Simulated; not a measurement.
Cost and difference from CCSD(T) for [BHCl]+ (multiplicity 1, 74 basis functions): one start relaxed (with any descent from a saddle) and its vibrations computed at each level with the program in def2-TZVP; correlated levels with the program's default frozen cores. Costs are ratios of processor time on one shared machine, given to one figure, and levels within a factor of 2 count as equal; they include the program's searches for a lower electronic state, finite-difference vibrations and, for the cheapest levels, a share of start-up time. The cheapest run took about 20 core-seconds; the ratios of the correlated levels grow steeply with the size of the molecule.

End geometry at CCSD(T) (restricted):

```xyz
3

B      0.1372     0.0000    -0.0303
H      1.2847     0.0000    -0.2835
Cl    -1.4218     0.0000     0.3137
```
Charge +1, spin multiplicity 1.

```
level    relative cost  geometry steps  largest bond-length difference (Å)  mean absolute wavenumber difference, modes matched by rank (cm⁻¹)
-------  -------------  --------------  ----------------------------------  -----------------------------------------------------------------
HF                   1               8                               0.010                                                                 60
r2SCAN               2               8                               0.004                                                                  1
MP2                  2               7                               0.005                                                                 20
CCSD(T)             10               8                  zero by definition                                                 zero by definition
```

CCSD(T) costs about 10 times the cheapest level here. Below it, the mean wavenumber difference runs from 1 cm⁻¹ (r2SCAN) to 60 cm⁻¹ (HF).

CCSD(T) is a level with limits of its own, so these are differences from it and not errors.
